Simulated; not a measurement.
Np I, configuration [Rn] 5f4 6d1 7s2.

Calculated with a radial shooting solver on a logarithmic mesh with Libxc functionals: Dirac Kohn-Sham, PBEsol, spin-unpolarised, spherical densities, finite nucleus; open shells are shared between the two j in proportion to 2j + 1; Fermi nuclear charge, rms radius 5.7436 fm.

Energy parts (Ry):
part                        energy
total                  -57705.9484
kinetic                 70968.3395
electron-nucleus      -149204.5968
Hartree                 21492.2572
exchange-correlation     -961.9482

Orbitals (lengths in bohr, moments of r in powers of bohr; r(max) is where P^2 peaks):
\begin{tabular}{lrrrrrr}
orbital & occ. & eigenvalue (Ry) & r(max) & <r^2> & <r^4> & <r> \\ \hline
1s1/2 & 2 & -8724.108 & 0.007975 & 0.0002543 & 1.855e-07 & 0.01345 \\
2s1/2 & 2 & -1636.270 & 0.04779 & 0.003739 & 0.00002502 & 0.05563 \\
2p1/2 & 2 & -1580.276 & 0.03398 & 0.002566 & 0.00001423 & 0.04495 \\
2p3/2 & 4 & -1283.598 & 0.04304 & 0.003730 & 0.00002735 & 0.05531 \\
3s1/2 & 2 & -414.5776 & 0.1349 & 0.02419 & 0.0008893 & 0.1449 \\
3p1/2 & 2 & -388.6857 & 0.1247 & 0.02168 & 0.0007512 & 0.1359 \\
3p3/2 & 4 & -320.1425 & 0.1427 & 0.02779 & 0.001209 & 0.1546 \\
3d3/2 & 4 & -278.5846 & 0.1096 & 0.02082 & 0.0007630 & 0.1332 \\
3d5/2 & 6 & -264.7510 & 0.1144 & 0.02244 & 0.0008739 & 0.1387 \\
4s1/2 & 2 & -106.3428 & 0.3001 & 0.1119 & 0.01796 & 0.3147 \\
4p1/2 & 2 & -94.56124 & 0.2958 & 0.1114 & 0.01821 & 0.3126 \\
4p3/2 & 4 & -76.58632 & 0.3306 & 0.1387 & 0.02804 & 0.3494 \\
4d3/2 & 4 & -57.67886 & 0.3182 & 0.1377 & 0.02925 & 0.3457 \\
4d5/2 & 6 & -54.38210 & 0.3281 & 0.1464 & 0.03294 & 0.3567 \\
4f5/2 & 6 & -29.51390 & 0.2783 & 0.1392 & 0.03450 & 0.3448 \\
4f7/2 & 8 & -28.64658 & 0.2826 & 0.1434 & 0.03654 & 0.3502 \\
5s1/2 & 2 & -23.80100 & 0.6218 & 0.4779 & 0.3201 & 0.6537 \\
5p1/2 & 2 & -19.17219 & 0.6388 & 0.5176 & 0.3823 & 0.6789 \\
5p3/2 & 4 & -14.85064 & 0.7109 & 0.6451 & 0.5947 & 0.7581 \\
5d3/2 & 4 & -8.03645 & 0.7664 & 0.8139 & 1.000 & 0.8465 \\
5d5/2 & 6 & -7.39315 & 0.7900 & 0.8687 & 1.142 & 0.8745 \\
5f5/2 & 1.71429 & -0.34742 & 1.011 & 2.431 & 14.56 & 1.392 \\
5f7/2 & 2.28571 & -0.27652 & 1.031 & 2.637 & 18.01 & 1.443 \\
6s1/2 & 2 & -3.64786 & 1.320 & 2.317 & 7.716 & 1.440 \\
6p1/2 & 2 & -2.29905 & 1.438 & 2.913 & 12.66 & 1.609 \\
6p3/2 & 4 & -1.59258 & 1.635 & 3.880 & 22.86 & 1.855 \\
6d3/2 & 0.4 & -0.19291 & 2.292 & 11.59 & 267.8 & 3.105 \\
6d5/2 & 0.6 & -0.15475 & 2.427 & 13.46 & 368.8 & 3.339 \\
7s1/2 & 2 & -0.31880 & 3.419 & 17.96 & 501.0 & 3.986 \\
7p1/2 & 0 & -0.11717 & 4.348 & 32.09 & 1732 & 5.282 \\
7p3/2 & 0 & -0.07208 & 5.075 & 45.57 & 3566 & 6.280 \\
\end{tabular}

The highest occupied level is 6d5/2 at -2.106 eV. Summed over all electrons, <r^2> = 102.7 bohr^2, which gives a Langevin (diamagnetic) susceptibility term of -81.4 x 10^-6 cm^3/mol. The electron density at the nucleus is 6.745e+06 e/bohr^3. The density falls to 0.001 e/bohr^3 at r = 5.33 bohr.

Cost: the run behind this took 0.22 s of wall time on one thread (processor not recorded).
